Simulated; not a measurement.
`C=CC(=O)OCCCC`, charge 0, multiplicity 1.

(1) Give a relaxed structure at PBE0-D4/def2-TZVP. (Best estimate.)

Answers

(1) The calculation gave: 
Z-matrix (Å, degrees):
```
C
O 1 1.431
C 1 1.512 2 111.7
H 1 1.092 2 109.0 3 -122.8
H 1 1.092 2 104.8 3 120.4
C 2 1.340 1 116.3 3 84.9
C 3 1.520 1 111.8 2 177.5
H 3 1.094 1 108.9 2 -61.0
H 3 1.095 1 109.1 2 55.7
C 6 1.479 2 110.5 1 -179.4
O 6 1.204 2 124.2 1 0.8
C 7 1.519 3 112.6 1 -179.8
H 7 1.096 3 109.5 1 -57.6
H 7 1.096 3 109.2 1 58.3
C 10 1.325 6 120.6 2 180.0
H 10 1.084 6 116.9 2 -0.0
H 12 1.093 7 111.0 3 -59.7
H 12 1.093 7 111.1 3 59.9
H 12 1.092 7 111.5 3 -179.9
H 15 1.083 10 121.6 6 -180.0
H 15 1.085 10 120.1 6 0.0
```
This is one stationary point; other conformers may exist.

Wall-clock time of a run on this molecule (21 atoms): PBE0-D4/def2-TZVP relaxation, 16 s. It ran on one NVIDIA H100 GPU, with 4 threads of AMD EPYC 7R13. The host and GPU were shared, and the program was a development build.
